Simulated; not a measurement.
**Molecular dynamics of AlH$_{3}$O$_{3}$**

The input (input.yaml):

```yaml
crystal:
  periodic: [false, false, false]
  atoms:
    - { symbol: Al, position_ang: [0.02224, -0.285566, 0.087155] }
    - { symbol: O, position_ang: [-0.082279, -0.07032, 1.782443] }
    - { symbol: H, position_ang: [-0.914679, 0.011098, 2.269119] }
    - { symbol: O, position_ang: [1.61397, -0.311458, -0.539978] }
    - { symbol: H, position_ang: [1.758858, -0.452117, -1.488069] }
    - { symbol: O, position_ang: [-1.2946, -0.476795, -0.998235] }
    - { symbol: H, position_ang: [-2.22281, -0.494841, -0.721736] }
basis:
  gaussian: { orbitals: def2-SVP }
hamiltonian:
  xc: pbe
md:
  timestep: 0.5
  n_steps: 150
  ensemble: nvt_nose_hoover
  temperature: 3000.0
  initial_velocities: maxwell_boltzmann
  seed: 710232
  nose_hoover: { tau: 100.0, chain_length: 3 }
```

Launched with:

```bash
$ dft run input.yaml --threads 1 --pin off --max-ram 2048MiB --backend cpu --events-out ev --progress --plain --runs-dir out
```

It starts from a relaxed structure.

Output, in part (one step line in 2, the closing report, with atoms numbered from 0):

```
md step     0: t =     0.00 fs  T =  3000.0 K  F+E_penalty+E_count = -12773.86878821 eV  E_kin = 1.938900 eV  conserved = -12771.92988823 eV  (26 SCF iters)
md step     2: t =     1.00 fs  T =  2843.9 K  F+E_penalty+E_count = -12773.76511167 eV  E_kin = 1.838011 eV  conserved = -12771.92710265 eV  (27 SCF iters)
md step     4: t =     2.00 fs  T =  2564.5 K  F+E_penalty+E_count = -12773.58189681 eV  E_kin = 1.657455 eV  conserved = -12771.92446446 eV  (27 SCF iters)
md step     6: t =     3.00 fs  T =  2409.2 K  F+E_penalty+E_count = -12773.48101952 eV  E_kin = 1.557065 eV  conserved = -12771.92404140 eV  (26 SCF iters)
md step     8: t =     4.00 fs  T =  2425.0 K  F+E_penalty+E_count = -12773.49289216 eV  E_kin = 1.567296 eV  conserved = -12771.92580578 eV  (26 SCF iters)
md step    10: t =     5.00 fs  T =  2446.0 K  F+E_penalty+E_count = -12773.50930494 eV  E_kin = 1.580861 eV  conserved = -12771.92883908 eV  (25 SCF iters)
md step    12: t =     6.00 fs  T =  2228.3 K  F+E_penalty+E_count = -12773.36771137 eV  E_kin = 1.440124 eV  conserved = -12771.92821805 eV  (27 SCF iters)
md step    14: t =     7.00 fs  T =  1878.0 K  F+E_penalty+E_count = -12773.13507847 eV  E_kin = 1.213774 eV  conserved = -12771.92220893 eV  (27 SCF iters)
md step    16: t =     8.00 fs  T =  1802.2 K  F+E_penalty+E_count = -12773.08946143 eV  E_kin = 1.164746 eV  conserved = -12771.92595095 eV  (27 SCF iters)
md step    18: t =     9.00 fs  T =  1757.2 K  F+E_penalty+E_count = -12773.06319445 eV  E_kin = 1.135648 eV  conserved = -12771.92919990 eV  (27 SCF iters)
md step    20: t =    10.00 fs  T =  1462.1 K  F+E_penalty+E_count = -12772.86879891 eV  E_kin = 0.944947 eV  conserved = -12771.92597157 eV  (28 SCF iters)
md step    22: t =    11.00 fs  T =  1142.9 K  F+E_penalty+E_count = -12772.65957513 eV  E_kin = 0.738644 eV  conserved = -12771.92350819 eV  (27 SCF iters)
md step    24: t =    12.00 fs  T =  1028.2 K  F+E_penalty+E_count = -12772.58499705 eV  E_kin = 0.664529 eV  conserved = -12771.92350898 eV  (27 SCF iters)
md step    26: t =    13.00 fs  T =  1123.6 K  F+E_penalty+E_count = -12772.64808882 eV  E_kin = 0.726163 eV  conserved = -12771.92552148 eV  (27 SCF iters)
md step    28: t =    14.00 fs  T =  1240.6 K  F+E_penalty+E_count = -12772.72582722 eV  E_kin = 0.801803 eV  conserved = -12771.92833509 eV  (27 SCF iters)
md step    30: t =    15.00 fs  T =  1159.8 K  F+E_penalty+E_count = -12772.67154766 eV  E_kin = 0.749558 eV  conserved = -12771.92712363 eV  (28 SCF iters)
md step    32: t =    16.00 fs  T =  1030.5 K  F+E_penalty+E_count = -12772.58195062 eV  E_kin = 0.665997 eV  conserved = -12771.92190854 eV  (27 SCF iters)
md step    34: t =    17.00 fs  T =  1198.7 K  F+E_penalty+E_count = -12772.69439697 eV  E_kin = 0.774747 eV  conserved = -12771.92653181 eV  (26 SCF iters)
md step    36: t =    18.00 fs  T =  1356.7 K  F+E_penalty+E_count = -12772.79778510 eV  E_kin = 0.876807 eV  conserved = -12771.92905530 eV  (27 SCF iters)
md step    38: t =    19.00 fs  T =  1265.0 K  F+E_penalty+E_count = -12772.73410526 eV  E_kin = 0.817593 eV  conserved = -12771.92590506 eV  (28 SCF iters)
md step    40: t =    20.00 fs  T =  1148.8 K  F+E_penalty+E_count = -12772.65562405 eV  E_kin = 0.742453 eV  conserved = -12771.92385114 eV  (28 SCF iters)
md step    42: t =    21.00 fs  T =  1201.1 K  F+E_penalty+E_count = -12772.68831641 eV  E_kin = 0.776299 eV  conserved = -12771.92403985 eV  (28 SCF iters)
md step    44: t =    22.00 fs  T =  1410.5 K  F+E_penalty+E_count = -12772.82380918 eV  E_kin = 0.911576 eV  conserved = -12771.92586093 eV  (27 SCF iters)
md step    46: t =    23.00 fs  T =  1604.7 K  F+E_penalty+E_count = -12772.94989052 eV  E_kin = 1.037143 eV  conserved = -12771.92835456 eV  (27 SCF iters)
md step    48: t =    24.00 fs  T =  1585.2 K  F+E_penalty+E_count = -12772.93422804 eV  E_kin = 1.024483 eV  conserved = -12771.92755804 eV  (28 SCF iters)
md step    50: t =    25.00 fs  T =  1468.2 K  F+E_penalty+E_count = -12772.85146298 eV  E_kin = 0.948873 eV  conserved = -12771.92258052 eV  (29 SCF iters)
md step    52: t =    26.00 fs  T =  1593.8 K  F+E_penalty+E_count = -12772.93398203 eV  E_kin = 1.030053 eV  conserved = -12771.92619607 eV  (28 SCF iters)
md step    54: t =    27.00 fs  T =  1722.1 K  F+E_penalty+E_count = -12773.01706944 eV  E_kin = 1.113007 eV  conserved = -12771.92895065 eV  (27 SCF iters)
md step    56: t =    28.00 fs  T =  1603.8 K  F+E_penalty+E_count = -12772.93508575 eV  E_kin = 1.036522 eV  conserved = -12771.92617595 eV  (28 SCF iters)
md step    58: t =    29.00 fs  T =  1425.9 K  F+E_penalty+E_count = -12772.81560279 eV  E_kin = 0.921580 eV  conserved = -12771.92418969 eV  (26 SCF iters)
md step    60: t =    30.00 fs  T =  1372.1 K  F+E_penalty+E_count = -12772.77839990 eV  E_kin = 0.886805 eV  conserved = -12771.92421210 eV  (26 SCF iters)
md step    62: t =    31.00 fs  T =  1448.2 K  F+E_penalty+E_count = -12772.82639001 eV  E_kin = 0.935999 eV  conserved = -12771.92559161 eV  (27 SCF iters)
md step    64: t =    32.00 fs  T =  1524.0 K  F+E_penalty+E_count = -12772.87470200 eV  E_kin = 0.984969 eV  conserved = -12771.92778454 eV  (27 SCF iters)
md step    66: t =    33.00 fs  T =  1417.0 K  F+E_penalty+E_count = -12772.80299189 eV  E_kin = 0.915786 eV  conserved = -12771.92820054 eV  (27 SCF iters)
md step    68: t =    34.00 fs  T =  1154.2 K  F+E_penalty+E_count = -12772.62575858 eV  E_kin = 0.745933 eV  conserved = -12771.92346073 eV  (27 SCF iters)
md step    70: t =    35.00 fs  T =  1090.3 K  F+E_penalty+E_count = -12772.58335793 eV  E_kin = 0.704690 eV  conserved = -12771.92466442 eV  (27 SCF iters)
md step    72: t =    36.00 fs  T =  1143.2 K  F+E_penalty+E_count = -12772.61921544 eV  E_kin = 0.738857 eV  conserved = -12771.92886250 eV  (28 SCF iters)
md step    74: t =    37.00 fs  T =   981.7 K  F+E_penalty+E_count = -12772.51033525 eV  E_kin = 0.634475 eV  conserved = -12771.92685972 eV  (28 SCF iters)
md step    76: t =    38.00 fs  T =   715.9 K  F+E_penalty+E_count = -12772.33392509 eV  E_kin = 0.462684 eV  conserved = -12771.92428224 eV  (28 SCF iters)
md step    78: t =    39.00 fs  T =   573.7 K  F+E_penalty+E_count = -12772.23961276 eV  E_kin = 0.370760 eV  conserved = -12771.92348647 eV  (25 SCF iters)
md step    80: t =    40.00 fs  T =   638.9 K  F+E_penalty+E_count = -12772.28095012 eV  E_kin = 0.412897 eV  conserved = -12771.92425070 eV  (27 SCF iters)
md step    82: t =    41.00 fs  T =   839.6 K  F+E_penalty+E_count = -12772.41079661 eV  E_kin = 0.542647 eV  conserved = -12771.92636731 eV  (27 SCF iters)
md step    84: t =    42.00 fs  T =   986.2 K  F+E_penalty+E_count = -12772.50467430 eV  E_kin = 0.637408 eV  conserved = -12771.92811258 eV  (26 SCF iters)
md step    86: t =    43.00 fs  T =   978.7 K  F+E_penalty+E_count = -12772.49306510 eV  E_kin = 0.632565 eV  conserved = -12771.92425284 eV  (26 SCF iters)
md step    88: t =    44.00 fs  T =  1111.1 K  F+E_penalty+E_count = -12772.57454454 eV  E_kin = 0.718122 eV  conserved = -12771.92329434 eV  (26 SCF iters)
md step    90: t =    45.00 fs  T =  1429.0 K  F+E_penalty+E_count = -12772.78147119 eV  E_kin = 0.923562 eV  conserved = -12771.92877015 eV  (26 SCF iters)
md step    92: t =    46.00 fs  T =  1543.8 K  F+E_penalty+E_count = -12772.84976962 eV  E_kin = 0.997779 eV  conserved = -12771.92768632 eV  (27 SCF iters)
md step    94: t =    47.00 fs  T =  1488.5 K  F+E_penalty+E_count = -12772.80612576 eV  E_kin = 0.962028 eV  conserved = -12771.92478763 eV  (27 SCF iters)
md step    96: t =    48.00 fs  T =  1509.7 K  F+E_penalty+E_count = -12772.81382856 eV  E_kin = 0.975727 eV  conserved = -12771.92380364 eV  (27 SCF iters)
md step    98: t =    49.00 fs  T =  1709.2 K  F+E_penalty+E_count = -12772.93804862 eV  E_kin = 1.104660 eV  conserved = -12771.92459618 eV  (27 SCF iters)
md step   100: t =    50.00 fs  T =  2012.4 K  F+E_penalty+E_count = -12773.12957722 eV  E_kin = 1.300622 eV  conserved = -12771.92669342 eV  (26 SCF iters)
md step   102: t =    51.00 fs  T =  2219.0 K  F+E_penalty+E_count = -12773.25770833 eV  E_kin = 1.434167 eV  conserved = -12771.92887553 eV  (26 SCF iters)
md step   104: t =    52.00 fs  T =  2178.3 K  F+E_penalty+E_count = -12773.22005883 eV  E_kin = 1.407861 eV  conserved = -12771.92552814 eV  (27 SCF iters)
md step   106: t =    53.00 fs  T =  2160.5 K  F+E_penalty+E_count = -12773.19787816 eV  E_kin = 1.396316 eV  conserved = -12771.92278505 eV  (26 SCF iters)
md step   108: t =    54.00 fs  T =  2331.1 K  F+E_penalty+E_count = -12773.30537626 eV  E_kin = 1.506571 eV  conserved = -12771.92836541 eV  (26 SCF iters)
md step   110: t =    55.00 fs  T =  2314.8 K  F+E_penalty+E_count = -12773.28560869 eV  E_kin = 1.496047 eV  conserved = -12771.92792167 eV  (27 SCF iters)
md step   112: t =    56.00 fs  T =  2090.6 K  F+E_penalty+E_count = -12773.12934196 eV  E_kin = 1.351154 eV  conserved = -12771.92494100 eV  (28 SCF iters)
md step   114: t =    57.00 fs  T =  1902.6 K  F+E_penalty+E_count = -12772.99903274 eV  E_kin = 1.229642 eV  conserved = -12771.92380894 eV  (28 SCF iters)
md step   116: t =    58.00 fs  T =  1867.7 K  F+E_penalty+E_count = -12772.96960092 eV  E_kin = 1.207086 eV  conserved = -12771.92427723 eV  (25 SCF iters)
md step   118: t =    59.00 fs  T =  1943.5 K  F+E_penalty+E_count = -12773.01270004 eV  E_kin = 1.256058 eV  conserved = -12771.92597539 eV  (27 SCF iters)
md step   120: t =    60.00 fs  T =  1962.0 K  F+E_penalty+E_count = -12773.01930382 eV  E_kin = 1.268016 eV  conserved = -12771.92855427 eV  (27 SCF iters)
md step   122: t =    61.00 fs  T =  1741.9 K  F+E_penalty+E_count = -12772.86681988 eV  E_kin = 1.125764 eV  conserved = -12771.92597538 eV  (28 SCF iters)
md step   124: t =    62.00 fs  T =  1523.6 K  F+E_penalty+E_count = -12772.71470206 eV  E_kin = 0.984728 eV  conserved = -12771.92163022 eV  (28 SCF iters)
md step   126: t =    63.00 fs  T =  1585.7 K  F+E_penalty+E_count = -12772.75377790 eV  E_kin = 1.024827 eV  conserved = -12771.92717029 eV  (27 SCF iters)
md step   128: t =    64.00 fs  T =  1563.2 K  F+E_penalty+E_count = -12772.73286913 eV  E_kin = 1.010309 eV  conserved = -12771.92765431 eV  (29 SCF iters)
md step   130: t =    65.00 fs  T =  1352.9 K  F+E_penalty+E_count = -12772.58754974 eV  E_kin = 0.874375 eV  conserved = -12771.92470819 eV  (28 SCF iters)
md step   132: t =    66.00 fs  T =  1182.3 K  F+E_penalty+E_count = -12772.47027935 eV  E_kin = 0.764116 eV  conserved = -12771.92334456 eV  (27 SCF iters)
md step   134: t =    67.00 fs  T =  1190.7 K  F+E_penalty+E_count = -12772.47043181 eV  E_kin = 0.769540 eV  conserved = -12771.92345124 eV  (27 SCF iters)
md step   136: t =    68.00 fs  T =  1371.7 K  F+E_penalty+E_count = -12772.58296298 eV  E_kin = 0.886515 eV  conserved = -12771.92495822 eV  (27 SCF iters)
md step   138: t =    69.00 fs  T =  1572.3 K  F+E_penalty+E_count = -12772.70875138 eV  E_kin = 1.016164 eV  conserved = -12771.92813781 eV  (27 SCF iters)
md step   140: t =    70.00 fs  T =  1555.2 K  F+E_penalty+E_count = -12772.68855047 eV  E_kin = 1.005099 eV  conserved = -12771.92664453 eV  (27 SCF iters)
md step   142: t =    71.00 fs  T =  1489.6 K  F+E_penalty+E_count = -12772.63333376 eV  E_kin = 0.962727 eV  conserved = -12771.92121088 eV  (27 SCF iters)
md step   144: t =    72.00 fs  T =  1725.0 K  F+E_penalty+E_count = -12772.78295564 eV  E_kin = 1.114877 eV  conserved = -12771.92663903 eV  (27 SCF iters)
md step   146: t =    73.00 fs  T =  1911.8 K  F+E_penalty+E_count = -12772.89585018 eV  E_kin = 1.235605 eV  conserved = -12771.92809436 eV  (26 SCF iters)
md step   148: t =    74.00 fs  T =  1871.8 K  F+E_penalty+E_count = -12772.85729710 eV  E_kin = 1.209773 eV  conserved = -12771.92510930 eV  (26 SCF iters)
md step   150: t =    75.00 fs  T =  1825.3 K  F+E_penalty+E_count = -12772.81600393 eV  E_kin = 1.179664 eV  conserved = -12771.92347841 eV  (26 SCF iters)
Total energy: -12772.81604161 eV, -469.3923318036 hartree
Atom 0 at     0.064166    -0.302687     0.024182 Å, force     1.314415     0.242526     1.499370 eV/Å
Atom 1 at    -0.226074    -0.124375     1.875703 Å, force     0.432893    -0.069408    -2.400008 eV/Å
Atom 2 at    -1.160425     0.123920     2.070439 Å, force     0.499767    -0.156196    -0.272330 eV/Å
Atom 3 at     1.819055    -0.207653    -0.665784 Å, force    -2.414204    -0.691263     0.627274 eV/Å
Atom 4 at     2.083402    -0.854009    -1.374389 Å, force    -0.516101     0.637165     0.664585 eV/Å
Atom 5 at    -1.445155    -0.425933    -0.852840 Å, force    -1.328734    -3.193760     0.206351 eV/Å
Atom 6 at    -2.007042    -1.344394    -0.742234 Å, force     2.011964     3.230936    -0.325242 eV/Å
Dipole moment:    -0.352010    -0.429310    -0.249550 e Å
```

All steps were run. The conserved energy stayed within 1.3 meV per atom of its start (net change 0.92 meV per atom), so the integration is sound. The mean temperature of the second half is 48 % below the set value. A run of 0.075 ps of so small a system gives no equilibrium averages.

The same pairs are bonded in the first frame and the last. Pairs count as bonded within 1.25 times the sum of covalent radii (0.12 Å more for H–H).

Last frame:

```xyz
7
Properties=species:S:1:pos:R:3
Al 0.064 -0.303 0.024
O -0.226 -0.124 1.876
H -1.160 0.124 2.070
O 1.819 -0.208 -0.666
H 2.083 -0.854 -1.374
O -1.445 -0.426 -0.853
H -2.007 -1.344 -0.742
```

The run took 4.4 min on 1 thread of Arm Neoverse V1, on a shared host, peak memory 0.14 GiB.
